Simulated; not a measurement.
Saddle point of CH9BOSi, singlet (SiH₄O ([OH][SiH3]) + CH₅B ([BH2][CH3]) → BSiH₅O ([BH2][O][SiH3]) + CH₄; bonds formed: C2–H5; dative contacts that become bonds: B1–O6; bonds broken: B1–C2, H5–O6), PBE0-D4/def2-TZVP structure:

```xyz
13
angstrom
B -0.3037 -0.6777 0.6920
C -0.9279 0.8594 1.2528
H -1.0907 -1.1396 -0.0926
H 0.0077 -1.3335 1.6432
H 0.2045 0.6340 0.4746
O 0.9913 -0.1333 -0.0584
Si 1.1272 -0.3374 -1.7008
H -1.7711 0.3443 1.7189
H -1.3596 1.5746 0.5474
H -0.4002 1.3856 2.0513
H 2.4054 0.2843 -2.1232
H -0.0068 0.3268 -2.3961
H 1.1239 -1.7876 -2.0091
```

Energies are electronic, without zero-point energy. Barriers and step energies count from the start structure reached by relaxing down the imaginary mode; all methods use the PBE0-D4 structures, on which another method's saddle can fall below an end. Computed with an electronic-structure code (basis: def2-TZVPP, with def2-QZVPP for the basis limit); correlated methods freeze the cores. B3LYP uses VWN-RPA correlation. Extrapolation: Hartree–Fock as exp(−7.88 √X), correlation as X^−2.97.

| method | barrier (kJ/mol) | step energy (kJ/mol) |
| --- | --- | --- |
| SPW92 | 74.3 | -55.4 |
| PBE-D4 | 85.6 | -90.7 |
| BLYP-D4 | 97.9 | -115.1 |
| r2SCAN-D4 | 93.9 | -98.4 |
| B97M-V | 108.6 | -107.6 |
| PBE0-D4 | ? | -91.3 |
| B3LYP-D4 | 107.4 | -113.6 |
| r2SCAN0-D4 | ? | -97.3 |
| BHLYP-D4 | ? | -116.7 |
| CAM-B3LYP-D4 | 109.9 | -109.6 |
| wB97X-V | 108.9 | -102.5 |
| wB97M-V | 109.6 | -99.4 |
| B2PLYP | 107.5 | -114.3 |
| PBE-QIDH | 106.3 | -94.3 |
| RPA on PBE | 110.5 | -108.1 |
| HF | 153.3 | -151.3 |
| MP2 | 103.1 | -101.1 |
| CCSD | 120.1 | -108.0 |
| CCSD(T) | 112.2 | -103.1 |

(1) Fill in the withheld barriers. (An estimate is asked for; the value comes from the calculation.)

No T1 diagnostic of these runs exceeds 0.012.

Results:

(1) The calculation gives: PBE0-D4 99.0; BHLYP-D4 124.0; r2SCAN0-D4 103.6 kJ/mol. Each is the energy of the saddle less that of the start structure, by the same method.

For comparison, the barrier by CCSD(T) at an estimated basis limit (MP2 extrapolated from triple and quadruple zeta, plus CCSD(T) − MP2 in triple zeta) is 111.4 kJ/mol.

The step is the kind of ligand exchange by which a precursor binds to a hydroxyl group, or is hydrolysed, in atomic layer deposition of oxides.

Labels in which every atom is bracketed show which atoms are joined, not bond orders.

For scale, one of the runs: CCSD(T)/def2-TZVPP, 261 basis functions, launched by `dft run in.yaml --threads 4 --pin off --events-out ev --progress --plain --max-ram 9574MiB`. Hardware: 4 CPU threads of an Arm Neoverse N1, shared host. Wall time 3.3 min; peak host memory 6.2 GiB.
